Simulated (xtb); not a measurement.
xtb input:

```bash
xtb mol.xyz --gfn 1 --sp --chrg 0 --uhf 3
```
mol.xyz:
```
1

P      0.00000000     0.00000000     0.00000000
```

Question: Predict the final energy.

Answer: -2.42143 Eh (GFN1-xTB).
